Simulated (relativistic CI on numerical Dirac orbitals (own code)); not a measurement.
**Energy levels of Bk37+**

Method of calculation: Dirac-Coulomb-Breit CI, KLI orbitals optimised for each configuration, QED by a radiative potential, unscaled Slater integrals (own radial code, finite nucleus).

CI space (outside the closed core [Kr]): 4d10 4f14, 4d10 4f13 5s, 4d10 4f12 5s2, 4d10 4f13 5p, 4d10 4f12 5s 5p, 4d10 4f13 5d, 4d10 4f12 5p2, 4d10 4f12 5s 5d, 4d9 4f14 5s, 4d9 4f13 5s2, 4d10 4f12 5p 5d, 4d10 4f13 5f, 4d9 4f13 5s 5p, 4d9 4f14 5p, 4d10 4f13 6s, 4d10 4f12 5d2. Levels of other configurations are missing.

| No. | Configuration | Term | J | E (Ry) | % | Next component (%) |
| --- | --- | --- | --- | --- | --- | --- |
| 1 | 4d10 4f14 | 1S | 0 | 0.0000 | 100 |  |
| 2 | 4d10 4f13 5s | 3F° | 4 | 16.2091 | 100 |  |
| 3 | 4d10 4f13 5s | 1F° | 3 | 16.2799 | 51 | 48 3F° |
| 4 | 4d10 4f13 5s | 3F° | 2 | 17.3850 | 100 |  |
| 5 | 4d10 4f13 5s | 3F° | 3 | 17.4459 | 51 | 48 1F° |
| 6 | 4d10 4f13 5p | 3D | 3 | 22.0641 | 57 | 28 3F |
| 7 | 4d10 4f13 5p | 3G | 4 | 22.1222 | 43 | 34 1G |
| 8 | 4d10 4f13 5p | 3G | 3 | 23.2567 | 75 | 18 1F |
| 9 | 4d10 4f13 5p | 3F | 2 | 23.3541 | 43 | 33 1D |
| 10 | 4d10 4f13 5p | 3G | 5 | 29.9530 | 100 |  |
| 11 | 4d10 4f13 5p | 1D | 2 | 29.9679 | 53 | 45 3D |
| 12 | 4d10 4f13 5p | 1F | 3 | 30.0861 | 43 | 39 3D |
| 13 | 4d10 4f13 5p | 3F | 4 | 30.2117 | 72 | 24 1G |
| 14 | 4d10 4f13 5p | 3D | 1 | 30.9938 | 100 |  |
| 15 | 4d10 4f13 5p | 3G | 4 | 31.1862 | 53 | 42 1G |
| 16 | 4d10 4f13 5p | 3F | 2 | 31.2692 | 56 | 31 3D |
| 17 | 4d10 4f13 5p | 3F | 3 | 31.3685 | 49 | 26 1F |
| 18 | 4d10 4f12 5s2 | 3H | 6 | 33.1100 | 94 | 5 1I |
| 19 | 4d10 4f12 5s2 | 3F | 4 | 33.2460 | 60 | 35 1G |
| 20 | 4d10 4f12 5s2 | 1D | 2 | 33.7062 | 52 | 24 3P |
| 21 | 4d10 4f12 5s2 | 3H | 5 | 34.2377 | 99 |  |
| 22 | 4d10 4f12 5s2 | 1G | 4 | 34.3968 | 36 | 35 3F |
| 23 | 4d10 4f12 5s2 | 3F | 3 | 34.4373 | 99 |  |
| 24 | 4d10 4f12 5s2 | 3P | 0 | 34.4556 | 65 | 34 1S |
| 25 | 4d10 4f12 5s2 | 3P | 2 | 34.8512 | 57 | 42 3F |
| 26 | 4d10 4f12 5s2 | 1I | 6 | 34.9589 | 94 | 5 3H |
| 27 | 4d10 4f12 5s2 | 3P | 1 | 35.1379 | 99 |  |
| 28 | 4d10 4f12 5s2 | 3H | 4 | 35.4970 | 67 | 28 1G |
| 29 | 4d10 4f12 5s2 | 1D | 2 | 35.9243 | 47 | 34 3F |
| 30 | 4d10 4f12 5s2 | 1S | 0 | 36.9546 | 65 | 34 3P |
| 31 | 4f12(3H) 5s<4H> 5p | 5G° | 6 | 38.3073 | 40 | 20 5H° |
| 32 | 4f12(1G) 5s<2G> 5p | 3G° | 4 | 38.4571 | 22 | 20 5D° |
| 33 | 4f12(3H) 5s<4H> 5p | 3I° | 7 | 38.7369 | 44 | 28 5H° |
| 34 | 4f12(3H) 5s<2H> 5p | 3I° | 6 | 38.7545 | 25 | 24 3H° |
| 35 | 4f12(3H) 5s<2H> 5p | 3G° | 5 | 38.7800 | 38 | 21 3H° |
| 36 | 4d10 4f13 5d | 3P° | 2 | 38.8595 | 65 | 27 3D° |
| 37 | 4f12(3F) 5s<4F> 5p | 3G° | 5 | 38.8779 | 38 | 17 5F° |
| 38 | 4f12(3F) 5s<2F> 5p | 3F° | 3 | 38.8953 | 25 | 21 3D° |
| 39 | 4d10 4f12 5s 5p | 3F° | 4 | 38.8977 | 24 | 20 3H° |
| 40 | 4f12(1D) 5s<2D> 5p | 3F° | 2 | 38.9252 | 27 | 27 3D° |
| 41 | 4d10 4f13 5d | 3H° | 5 | 39.0378 | 50 | 40 1H° |
| 42 | 4d10 4f13 5d | 3F° | 3 | 39.1441 | 42 | 39 3D° |
| 43 | 4d10 4f13 5d | 3G° | 4 | 39.2229 | 44 | 26 3F° |
| 44 | 4f12(1D) 5s<2D> 5p | 3D° | 1 | 39.3178 | 44 | 18 3P° |
| 45 | 4f12(1D) 5s<2D> 5p | 3F° | 3 | 39.3458 | 28 | 24 3D° |

Energies count from the lowest computed level; ° marks odd parity. Percentages are summed over parent terms; the parents shown are those of the largest component, closed shells are left out there, and <> holds an intermediate term.

The mean weight of the leading LS term, summed over parents, in these 45 levels is 59 %, and that of the leading jj configuration (from the same eigenvectors) 98 %, so jj coupling describes them better and the LS labels are nominal.

At this charge energies of transitions that change n are usually good to better than 1 %, and those within a shell (Δn = 0) to a few per cent.

LS names give the leading component of a level, which can be under half, so a name can repeat, a term be missing and a line seem to break the LS rules.

Run time: the run behind this took 2.9 s of wall time on one thread (processor not recorded).
